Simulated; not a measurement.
Species: neutral copernicium. Configuration: [Rn] 5f14 6d10 7s2 (a chosen configuration; the ground configuration is not known).

All-electron calculation, Dirac Kohn-Sham, PBE, spin-unpolarised, spherical densities, point nucleus. Program: a radial shooting solver on a logarithmic mesh with Libxc functionals.

Energy parts (hartree):
total: -47524.4410
kinetic: 69635.7730
electron-nucleus: -133373.4567
Hartree: 16919.8368
exchange-correlation: -706.5941

Orbitals (lengths in bohr, moments of r in powers of bohr; r(max) is where P^2 peaks; r(90%) holds 90 % of the orbital's charge):
| orbital | occ. | eigenvalue (hartree) | r(90%) | <r^4> | r(max) |
|---|---|---|---|---|---|
| 1s1/2 | 2 | -7091.254 | 0.0186 | 6.072e-08 | 0.005187 |
| 2s1/2 | 2 | -1441.070 | 0.0647 | 7.292e-06 | 0.03435 |
| 2p1/2 | 2 | -1394.993 | 0.0548 | 3.861e-06 | 0.02249 |
| 2p3/2 | 4 | -994.1231 | 0.0728 | 0.00001174 | 0.03458 |
| 3s1/2 | 2 | -385.4165 | 0.158 | 0.0002647 | 0.09920 |
| 3p1/2 | 2 | -365.1822 | 0.151 | 0.0002161 | 0.09052 |
| 3p3/2 | 4 | -268.2218 | 0.184 | 0.0004812 | 0.1139 |
| 3d3/2 | 4 | -240.1529 | 0.163 | 0.0002893 | 0.08612 |
| 3d5/2 | 6 | -223.7136 | 0.171 | 0.0003536 | 0.09180 |
| 4s1/2 | 2 | -109.7945 | 0.327 | 0.004989 | 0.2200 |
| 4p1/2 | 2 | -100.3324 | 0.326 | 0.004860 | 0.2150 |
| 4p3/2 | 4 | -72.72782 | 0.387 | 0.009662 | 0.2578 |
| 4d3/2 | 4 | -59.08922 | 0.383 | 0.009151 | 0.2438 |
| 4d5/2 | 6 | -54.66656 | 0.399 | 0.01078 | 0.2547 |
| 4f5/2 | 6 | -36.76801 | 0.381 | 0.008828 | 0.2082 |
| 4f7/2 | 8 | -35.46798 | 0.388 | 0.009524 | 0.2129 |
| 5s1/2 | 2 | -28.29396 | 0.636 | 0.07260 | 0.4388 |
| 5p1/2 | 2 | -24.16403 | 0.653 | 0.08020 | 0.4440 |
| 5p3/2 | 4 | -16.27878 | 0.774 | 0.1585 | 0.5246 |
| 5d3/2 | 4 | -10.57226 | 0.833 | 0.2105 | 0.5423 |
| 5d5/2 | 6 | -9.46540 | 0.870 | 0.2504 | 0.5648 |
| 6s1/2 | 2 | -5.00367 | 1.30 | 1.281 | 0.8708 |
| 6p1/2 | 2 | -3.54585 | 1.41 | 1.750 | 0.9175 |
| 5f5/2 | 6 | -2.75195 | 1.06 | 0.5553 | 0.6084 |
| 5f7/2 | 8 | -2.52023 | 1.09 | 0.6151 | 0.6209 |
| 6p3/2 | 4 | -1.92378 | 1.76 | 4.276 | 1.115 |
| 6d3/2 | 4 | -0.37024 | 2.54 | 19.05 | 1.348 |
| 7s1/2 | 2 | -0.34918 | 3.60 | 74.02 | 2.062 |
| 6d5/2 | 6 | -0.25398 | 2.82 | 29.86 | 1.437 |

The highest occupied level is 6d5/2 at -6.911 eV. Summed over all electrons, <r^2> = 78.49 bohr^2, which gives a Langevin (diamagnetic) susceptibility term of -62.2 x 10^-6 cm^3/mol. The density falls to 0.001 e/bohr^3 at r = 4.31 bohr.

Cost: the run behind this took 0.31 s on one thread (processor not recorded).
